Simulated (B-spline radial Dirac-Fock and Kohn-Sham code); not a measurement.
**What relativity does to the binding energies of Hs⁹⁶⁺**

System: hassium as Hs⁹⁶⁺, 1s2 2s2 2p6 3s2 (predicted ground configuration).

Both columns are ΔSCF binding energies of the configuration average from a radial finite-basis atomic code: non-relativistic Hartree-Fock with a point nucleus, and Dirac-Fock with a finite nucleus and the Coulomb interaction alone, averaged over the two j levels with weights 2j+1.

| shell | Hartree-Fock (eV) | Dirac-Fock (eV) | shift (eV) | shift (%) |
| --- | --- | --- | --- | --- |
| 1s | 151185.2 | 185435.2 | +34250.01 | +22.65 |
| 2s | 35109.4 | 45419.5 | +10310.09 | +29.37 |
| 2p | 34510.9 | 38465.1 | +3954.19 | +11.46 |
| 3s | 14980.1 | 18255.5 | +3275.41 | +21.87 |

Relativity binds 1s, 2s, 2p, 3s more strongly, among those listed most of all 2s in relative terms.

Values without a named source are computed, but for edge energies of neutral atoms, which are taken from tables.
